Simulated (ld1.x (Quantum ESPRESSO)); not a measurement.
## titanium (Ti): ultrasoft pseudisation with PBEsol, scalar-relativistic reference atom.

ld1.x (Quantum ESPRESSO) 7.5 input, shortened:

```
&input
   title='Ti', zed=22., rel=1, dft='PBESOL', iswitch=3,
   config='[Ar] 3d1 4s0 4p0'
 /
 &inputp
   pseudotype=3, tm=.true., lloc=-2, rcloc=0.90,
   nlcc=.false.
 /
6
4S  1  0   0.00   0.00  2.25  3.00  0.0
4S  1  0   0.00   1.30  2.25  3.00  0.0
3P  2  1   6.00   0.00  1.45  1.55  0.0
4P  3  1   0.00   0.00  1.45  1.55  0.0
3D  3  2   1.00   0.00  0.95  1.20  0.0
3D  3  2   0.00  -1.95  0.95  1.20  0.0
 &test
   configts(1)='3p6 3d1 4s0 4p0'
 /
```

All-electron outer shells of the reference configuration (PBEsol, scalar-relativistic, ld1.x):

```tsv
shell	level (eV)	outermost node (bohr)	outermost maximum (bohr)
3s	-94.84	0.40	0.87
3p	-70.81	0.37	0.89
3d	-34.64	–	0.92
4s	-26.17	1.20	2.39
4p	-20.65	1.29	2.71
```

Task: Is the overlap operator S = 1 + Σ q|β⟩⟨β| positive definite (Bessel basis up to 400 Ry)?

Result: No: its lowest eigenvalue is -0.312, in the s channel, so the generalised eigenproblem breaks down once the basis is large enough.

Test run stopped at test 1 of 7 (negative rho).

A Bessel basis up to 400 Ry misses an occupied level by 1.23 Ry, so cutoffs and ghosts were not judged. Its overlap operator is not positive definite in a basis up to 400 Ry (lowest eigenvalue s -0.31), so the file is unfit for use: the generalised eigenproblem breaks down once the basis is large enough, and its test numbers describe a broken file.

Run time: the calculation behind this took 0.87 s of wall time on one thread (processor not recorded).
